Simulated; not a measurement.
Relaxation path of F2H6Si3 (intended: SMILES F[SiH2][Si@@H](F)[SiH3]) (positions of Si2 and F4 exchanged). Calculation: B3LYP (VWN5)/def2-TZVP, restricted.

SMILES: F[Si@H]([SiH2]F)[SiH3]
```xyz
11

F      1.7527    -1.1214     1.5840
Si    -0.0150    -1.6760    -1.6324
Si     0.0126    -0.1421    -0.9329
F      1.8133     0.0494     0.3722
Si    -1.8206     0.1439     0.3082
H      1.8305     1.3868     0.9829
H      3.0267    -0.1409    -0.4361
H      0.0578     0.8809    -1.9879
H     -1.8559    -0.8785     1.3643
H     -3.0130     0.0175    -0.5426
H     -1.7890     1.4804     0.9203
```
Charge 0, spin multiplicity 1.

Energy above the end point at the optimiser's evaluations (trial steps that it rejected included):

(evaluation, kcal/mol): (1, 350.12); (7, 101.19); (13, 8.61); (19, 1.58); (25, 0.45); (31, 0.36); (37, 0.33); (43, 0.22); (49, 0.03); (55, 0.01); (61, 0.00); (67, 0.00)

Distances along the way (Å):

```json
[
 {"evaluation": "1", "F1–H6": "2.58", "F1–Si2": "3.71", "Si2–H6": "4.43", "Si2–H7": "3.61"},
 {"evaluation": "14", "F1–H6": "2.29", "F1–Si2": "3.88", "Si2–H6": "4.95", "Si2–H7": "3.33"},
 {"evaluation": "27", "F1–H6": "1.73", "F1–Si2": "3.51", "Si2–H6": "4.57", "Si2–H7": "2.60"},
 {"evaluation": "40", "F1–H6": "1.73", "F1–Si2": "3.52", "Si2–H6": "4.54", "Si2–H7": "2.60"},
 {"evaluation": "53", "F1–H6": "1.71", "F1–Si2": "3.51", "Si2–H6": "4.50", "Si2–H7": "2.58"},
 {"evaluation": "67", "F1–H6": "1.71", "F1–Si2": "3.52", "Si2–H6": "4.53", "Si2–H7": "2.58"}
]
```

Outcome: it ends as a complex of H4Si3 + FH + FH (closest contact F1···H6 1.7 Å); very flat minimum (lowest mode 18 cm⁻¹; its symmetry is not resolved) (C1). Distances between the pieces and their soft modes are only loosely converged. Another start of this set ends 124.2 kcal/mol lower at this level (the intended structure, SMILES F[SiH2][Si@@H](F)[SiH3]; C1).
